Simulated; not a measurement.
`[CH3][Ga]([NH2])[SH]` + `CS[SiH3]` → `[CH3][GaH][NH2]` + `[SiH3]SCS`  (redistribution)

Program: an electronic-structure code. Geometries: PBE0-D4/def2-TZVP. ΔE: electronic, gas phase. CCSD(T)/CBS adds triple-zeta CCSD(T) − MP2 to the extrapolated MP2 energy (def2 sets, frozen cores). DFT in def2-TZVPP. B3LYP here is the variant with VWN-RPA as its local correlation; programs differ in this. For Ga outer-core shells are correlated without core-valence functions, which leaves a few kJ/mol of doubt a bond. Scalar relativity is left out up to krypton. Each species was taken in one conformer, which may not be the lowest.

(1) Is it downhill or uphill in electronic energy at CCSD(T)/CBS, and by how much? (An estimate is asked.)

(2) What do these levels give: LDA (SPW92), BHLYP-D4, ωB97M-V, B2PLYP, revPBE, BLYP, PBE0, B3LYP, r2SCANh, HF/def2-SVP, HF/def2-TZVPP, CCSD/CBS(def2)? (Estimate.)

Largest T1 diagnostic among the species: 0.013.

Answers

(1) The program gave: Uphill: ΔE = +146.5 kJ/mol.

(2) The program gave: LDA (SPW92) 131.6, BHLYP-D4 150.8, ωB97M-V 142.7, B2PLYP 148.9, revPBE 145.0, BLYP 144.9, PBE0 147.3, B3LYP 148.7, r2SCANh 149.7, HF/def2-SVP 160.8, HF/def2-TZVPP 162.1, CCSD/CBS(def2) 149.0 kJ/mol.

In def2-TZVPP, CCSD(T) changes the Hartree–Fock value by −14.2 kJ/mol (the triples alone add −2.6 kJ/mol) and MP2 changes it by −13.1 kJ/mol. At CCSD(T), def2-SVP lies −3.3 kJ/mol from the extrapolated value and def2-TZVPP +1.4 kJ/mol.

Wall times of runs on species here (9 to 10 atoms): BHLYP-D4/def2-TZVPP single point (4 runs), 1.2 to 6 s each on 2 to 4 threads; PBE0-D4/def2-TZVP vibrational analysis (4 runs), 39 s to 3.5 min each on 2 to 4 threads, plus one NVIDIA H100 GPU for one of the runs. They ran on various AMD EPYC and Arm Neoverse processors (where recorded). Some hosts and some GPUs were shared, and the program was a development build.
